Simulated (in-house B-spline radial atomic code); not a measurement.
Orbital energies and mean radii along the 13-electron series, configuration [Ne] 3s2 3p1. The effective charge is n√(-2ε), a non-relativistic measure. Computed with a B-spline radial code for spherical atoms: non-relativistic Hartree-Fock, average of the configuration, point nuclei.

For ions that NIST doesn't list, the configuration is carried over from the isoelectronic series.

This level leaves out relativity, spin-orbit splitting included, which matters for heavy ions.

```json
{"ion": "Cf85+", "Z": "98", "energy of 2s (Eh)": "-1040.78", "mean radius of 2s (bohr)": "0.063431", "energy of 2p (Eh)": "-1020.74", "mean radius of 2p (bohr)": "0.053487", "energy of 1s (Eh)": "-4543.42", "mean radius of 1s (bohr)": "0.015413", "effective charge of 2s": "91.248"}
{"ion": "Es86+", "Z": "99", "energy of 2s (Eh)": "?", "mean radius of 2s (bohr)": "?", "energy of 2p (Eh)": "?", "mean radius of 2p (bohr)": "?", "energy of 1s (Eh)": "?", "mean radius of 1s (bohr)": "?", "effective charge of 2s": "?"}
{"ion": "Fm87+", "Z": "100", "energy of 2s (Eh)": "-1086.91", "mean radius of 2s (bohr)": "0.062117", "energy of 2p (Eh)": "-1066.44", "mean radius of 2p (bohr)": "0.052366", "energy of 1s (Eh)": "-4735.96", "mean radius of 1s (bohr)": "0.015103", "effective charge of 2s": "93.248"}
{"ion": "Md88+", "Z": "101", "energy of 2s (Eh)": "?", "mean radius of 2s (bohr)": "?", "energy of 2p (Eh)": "?", "mean radius of 2p (bohr)": "?", "energy of 1s (Eh)": "?", "mean radius of 1s (bohr)": "?", "effective charge of 2s": "?"}
{"ion": "No89+", "Z": "102", "energy of 2s (Eh)": "?", "mean radius of 2s (bohr)": "?", "energy of 2p (Eh)": "?", "mean radius of 2p (bohr)": "?", "energy of 1s (Eh)": "?", "mean radius of 1s (bohr)": "?", "effective charge of 2s": "?"}
{"ion": "Lr90+", "Z": "103", "energy of 2s (Eh)": "-1157.99", "mean radius of 2s (bohr)": "0.060246", "energy of 2p (Eh)": "-1136.87", "mean radius of 2p (bohr)": "0.050771", "energy of 1s (Eh)": "-5032.27", "mean radius of 1s (bohr)": "0.01466", "effective charge of 2s": "96.249"}
{"ion": "Rf91+", "Z": "104", "energy of 2s (Eh)": "-1182.18", "mean radius of 2s (bohr)": "0.059647", "energy of 2p (Eh)": "-1160.85", "mean radius of 2p (bohr)": "0.05026", "energy of 1s (Eh)": "-5133.04", "mean radius of 1s (bohr)": "0.014518", "effective charge of 2s": "97.249"}
{"ion": "Db92+", "Z": "105", "energy of 2s (Eh)": "-1206.62", "mean radius of 2s (bohr)": "0.05906", "energy of 2p (Eh)": "-1185.08", "mean radius of 2p (bohr)": "0.04976", "energy of 1s (Eh)": "-5234.81", "mean radius of 1s (bohr)": "0.014379", "effective charge of 2s": "98.25"}
{"ion": "Sg93+", "Z": "106", "energy of 2s (Eh)": "-1231.31", "mean radius of 2s (bohr)": "0.058485", "energy of 2p (Eh)": "-1209.55", "mean radius of 2p (bohr)": "0.049269", "energy of 1s (Eh)": "-5337.59", "mean radius of 1s (bohr)": "0.014243", "effective charge of 2s": "99.25"}
{"ion": "Bh94+", "Z": "107", "energy of 2s (Eh)": "-1256.26", "mean radius of 2s (bohr)": "0.05792", "energy of 2p (Eh)": "-1234.28", "mean radius of 2p (bohr)": "0.048789", "energy of 1s (Eh)": "-5441.36", "mean radius of 1s (bohr)": "0.014109", "effective charge of 2s": "100.25"}
{"ion": "Hs95+", "Z": "108", "energy of 2s (Eh)": "-1281.45", "mean radius of 2s (bohr)": "0.057366", "energy of 2p (Eh)": "-1259.25", "mean radius of 2p (bohr)": "0.048317", "energy of 1s (Eh)": "-5546.13", "mean radius of 1s (bohr)": "0.013977", "effective charge of 2s": "101.25"}
{"ion": "Mt96+", "Z": "109", "energy of 2s (Eh)": "-1306.89", "mean radius of 2s (bohr)": "0.056823", "energy of 2p (Eh)": "-1284.48", "mean radius of 2p (bohr)": "0.047855", "energy of 1s (Eh)": "-5651.9", "mean radius of 1s (bohr)": "0.013848", "effective charge of 2s": "102.25"}
{"ion": "Ds97+", "Z": "110", "energy of 2s (Eh)": "-1332.58", "mean radius of 2s (bohr)": "0.05629", "energy of 2p (Eh)": "-1309.96", "mean radius of 2p (bohr)": "0.047401", "energy of 1s (Eh)": "-5758.67", "mean radius of 1s (bohr)": "0.013722", "effective charge of 2s": "103.25"}
{"ion": "Rg98+", "Z": "111", "energy of 2s (Eh)": "-1358.53", "mean radius of 2s (bohr)": "0.055767", "energy of 2p (Eh)": "-1335.68", "mean radius of 2p (bohr)": "0.046956", "energy of 1s (Eh)": "-5866.44", "mean radius of 1s (bohr)": "0.013597", "effective charge of 2s": "104.25"}
{"ion": "Cn99+", "Z": "112", "energy of 2s (Eh)": "-1384.72", "mean radius of 2s (bohr)": "0.055253", "energy of 2p (Eh)": "-1361.66", "mean radius of 2p (bohr)": "0.046519", "energy of 1s (Eh)": "-5975.21", "mean radius of 1s (bohr)": "0.013475", "effective charge of 2s": "105.25"}
{"ion": "Fl101+", "Z": "114", "energy of 2s (Eh)": "-1437.85", "mean radius of 2s (bohr)": "0.054254", "energy of 2p (Eh)": "-1414.36", "mean radius of 2p (bohr)": "0.045669", "energy of 1s (Eh)": "-6195.76", "mean radius of 1s (bohr)": "0.013238", "effective charge of 2s": "107.25"}
{"ion": "Mc102+", "Z": "115", "energy of 2s (Eh)": "-1464.8", "mean radius of 2s (bohr)": "0.053768", "energy of 2p (Eh)": "-1441.09", "mean radius of 2p (bohr)": "0.045255", "energy of 1s (Eh)": "-6307.53", "mean radius of 1s (bohr)": "0.013122", "effective charge of 2s": "108.25"}
{"ion": "Lv103+", "Z": "116", "energy of 2s (Eh)": "-1491.99", "mean radius of 2s (bohr)": "0.053291", "energy of 2p (Eh)": "-1468.06", "mean radius of 2p (bohr)": "0.044849", "energy of 1s (Eh)": "-6420.3", "mean radius of 1s (bohr)": "0.013008", "effective charge of 2s": "109.25"}
{"ion": "Ts104+", "Z": "117", "energy of 2s (Eh)": "-1519.43", "mean radius of 2s (bohr)": "0.052821", "energy of 2p (Eh)": "-1495.29", "mean radius of 2p (bohr)": "0.044451", "energy of 1s (Eh)": "-6534.07", "mean radius of 1s (bohr)": "0.012896", "effective charge of 2s": "110.25"}
{"ion": "Og105+", "Z": "118", "energy of 2s (Eh)": "-1547.12", "mean radius of 2s (bohr)": "0.05236", "energy of 2p (Eh)": "-1522.77", "mean radius of 2p (bohr)": "0.044059", "energy of 1s (Eh)": "-6648.84", "mean radius of 1s (bohr)": "0.012786", "effective charge of 2s": "111.25"}
```

(1) Fill in the row of Es86+.

(2) Fill in the row of Md88+.

(3) Fill in the row of No89+.

(4) How does the screening of 2s change?

Answers

(1) energy of 2s (Eh): -1063.72; mean radius of 2s (bohr): 0.062767; energy of 2p (Eh): -1043.47; mean radius of 2p (bohr): 0.05292; energy of 1s (Eh): -4639.19; mean radius of 1s (bohr): 0.015257; effective charge of 2s: 92.248.

(2) energy of 2s (Eh): -1110.35; mean radius of 2s (bohr): 0.061481; energy of 2p (Eh): -1089.67; mean radius of 2p (bohr): 0.051823; energy of 1s (Eh): -4833.73; mean radius of 1s (bohr): 0.014953; effective charge of 2s: 94.249.

(3) energy of 2s (Eh): -1134.04; mean radius of 2s (bohr): 0.060857; energy of 2p (Eh): -1113.15; mean radius of 2p (bohr): 0.051291; energy of 1s (Eh): -4932.5; mean radius of 1s (bohr): 0.014805; effective charge of 2s: 95.249.

(4) Z less the effective charge goes from 6.75 at Z = 98 to 6.75 at Z = 118.

Time and hardware: 20 timed runs behind this took 0.02 to 0.05 s of wall time each (median 0.04 s), on one thread (processor not recorded).
